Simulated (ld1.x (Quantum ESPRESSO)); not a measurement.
## californium: excitation energies, all-electron against ultrasoft

ld1.x (Quantum ESPRESSO) 7.5 input, shortened:

```
&input
   title='Cf', zed=98., rel=1, dft='PZ', iswitch=3,
   config='[Rn] 5f10 6d0 7s2 7p0'
 /
 &inputp
   pseudotype=3, tm=.true., lloc=-1, rcloc=0.95,
   nlcc=.true., new_core_ps=.true., rcore=1.00,
   which_augfun='PSQ', rmatch_augfun=0.75
 /
8
6S  1  0   2.00   0.00  2.05  2.45  0.0
7S  2  0   2.00   0.00  2.05  2.45  0.0
6P  2  1   6.00   0.00  2.20  2.75  0.0
7P  3  1   0.00   0.00  2.20  2.75  0.0
6D  3  2   0.00   0.00  3.50  3.85  0.0
6D  3  2   0.00   3.05  3.50  3.85  0.0
5F  4  3  10.00   0.00  0.95  1.15  0.0
5F  4  3   0.00   1.65  0.95  1.15  0.0
 &test
   configts(1)='5f10 6s2 6p6 6d0 7s2 7p0'
 /
```

Energies are relative to the spin-unpolarised reference configuration 5f10 6s2 6p6 6d0 7s2 7p0; without spin polarisation the order of configurations can differ from experiment. Not all tests gave a result: test run stopped at test 8 of 9 (negative rho).

Its overlap operator is not positive definite in a basis up to 400 Ry (lowest eigenvalue s -0.13, p -0.75), so the file is unfit for use: the generalised eigenproblem breaks down once the basis is large enough, and its test numbers describe a broken file.

| valence configuration | charge | ΔE all-electron (eV) | error AE − PS (meV) |
| --- | --- | --- | --- |
| 5f10 6s2 6p6 6d0 7s1 7p0 | +1 | 6.862 | -6.0 |
| 5f10 6s2 6p6 6d0 7s0 7p0 | +2 | 19.456 | -19 |
| 5f9 6s2 6p6 6d0 7s0 7p0 | +3 | 45.202 | -339 |
| 5f10 6s2 6p6 6d1 7s1 7p0 | 0 | 3.244 | -4.2 |
| 5f10 6s2 6p6 6d0.5 7s1.5 7p0 | 0 | 1.620 | -2.1 |
| 5f10 6s2 6p6 6d0 7s1.5 7p0 | +0.5 | 2.744 | -2.6 |
| 5f9 6s2 6p6 6d0 7s2 7p0 | +1 | 10.156 | -155 |

Levels in the configuration 5f9 6s2 6p6 6d0 7s2 7p0:

```tsv
level	all-electron (eV)	pseudo (eV)
5f	-16.414	-16.887
6s	-68.408	-68.856
6p	-35.195	-35.476
7s	-11.069	-11.107
```

Note: ghost state, extra bound levels that the all-electron valence spectrum of the same l lacks: d at -73.8 eV (s, p not tested). A true bound ghost makes a file unfit for plane-wave use.

The calculation behind this took 3.2 s (wall time) on one thread (processor not recorded).
